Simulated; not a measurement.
Reaction: CHNO (SMILES N=C=O) → CHNO+ (parent SMILES O=C=N, doublet) + e-
Each species at its own B3LYP-D3(BJ)/def2-TZVP minimum.

Quantity: adiabatic ionisation energy (0 K, harmonic B3LYP-D3(BJ) zero-point energies), in eV. Radicals and triplets start from unrestricted determinants; spin-orbit coupling is neglected. CBS(X,Y): correlation extrapolated as X^-3, Hartree-Fock from the larger set (Q,5: extrapolated as (X+1)exp(-9√X)). A bracket is a step between two methods taken in the basis named. Functionals run without relativity, which enters their misses. Double hybrids freeze cores in their MP2 part. 'core' is core correlation in cc-pwCVTZ, 'X2C' scalar relativity in cc-pVTZ-DK, both at CCSD(T). The UHF reference of CHNO+ (parent SMILES N=C=O, doublet) is spin-contaminated (<S^2> up to 0.13 over the pure value in the sets run). The spin of CHNO+ (parent SMILES N=C=O, doublet) was assumed, and the state is the lowest solution found for it.

CCSD(T)/CBS(cc-pVQZ,cc-pV5Z) + [CCSDT(Q) - CCSD(T)]/cc-pVTZ + core + X2C gives 11.60 eV.

### Question
How far off this value is PBE/def2-TZVPD, in which direction, and which of these levels come nearer: B3LYP/def2-TZVPD, PBE0/def2-TZVPD, wB97M-V/def2-TZVPD, B2PLYP/def2-TZVPD, CCSD(T)/CBS(cc-pVQZ,cc-pV5Z) + core + X2C?

### Answer
PBE gives 11.48 eV, 0.12 eV below it. Differences of the others: B3LYP/def2-TZVPD -0.03; PBE0/def2-TZVPD -0.11; wB97M-V/def2-TZVPD -0.09; B2PLYP/def2-TZVPD -0.05; CCSD(T)/CBS(cc-pVQZ,cc-pV5Z) + core + X2C 0.04 eV. Nearer than PBE: B3LYP/def2-TZVPD, PBE0/def2-TZVPD, wB97M-V/def2-TZVPD, B2PLYP/def2-TZVPD, CCSD(T)/CBS(cc-pVQZ,cc-pV5Z) + core + X2C.
